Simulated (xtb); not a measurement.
C₂H₄FNOSi, SMILES O=C=N[SiH2]CF. All values are semi-empirical tight-binding results from xtb (GFN2-xTB unless named), good for trends rather than for accurate numbers. Geometry: GFN2-xTB. This is a generated structure with no PubChem entry under its InChIKey; it may be hypothetical. Other conformers were not sampled.

Optimised geometry:

Bonds (Å): O1–C2 1.153, C2–N3 1.190, N3–Si4 1.718, Si4–C5 1.919, Si4–H7 1.458, Si4–H8 1.459, C5–F6 1.382, C5–H9 1.093, C5–H10 1.093. Bond angles (°): O1–C2–N3 175.2, C2–N3–Si4 156.2, N3–Si4–C5 107.9, N3–Si4–H7 104.7, N3–Si4–H8 109.2, C5–Si4–H7 109.1, C5–Si4–H8 109.7, H7–Si4–H8 115.9, Si4–C5–F6 110.1, Si4–C5–H9 112.8, Si4–C5–H10 112.8, F6–C5–H9 106.3, F6–C5–H10 106.2, H9–C5–H10 108.4.

orbital gap: 5.20 eV
dipole moment: 3.51 D
zero-point energy: 36.8 kcal/mol
G − E(el) at 298.15 K (modified RRHO): 16.1 kcal/mol
static polarisability (D4 model): 63.1 bohr³
solvation energy, GFN2-xTB/ALPB(water): -2.2 kcal/mol
solvation energy, GFN2-xTB/ALPB(octanol): -4.8 kcal/mol

**Question.** Give the atomic charges and the Wiberg bond orders between heavy atoms. (Estimate from the structure and the level; the computed values follow.)

**Answer.** charges (e) O1 -0.26, C2 0.33, N3 -0.28, Si4 0.50, C5 0.00, F6 -0.27, H7 -0.06, H8 -0.05, H9 0.04, H10 0.04. Bond orders O1–C2 1.92, O1–N3 0.35, C2–N3 1.99, N3–Si4 1.00, Si4–C5 0.84, C5–F6 0.94.
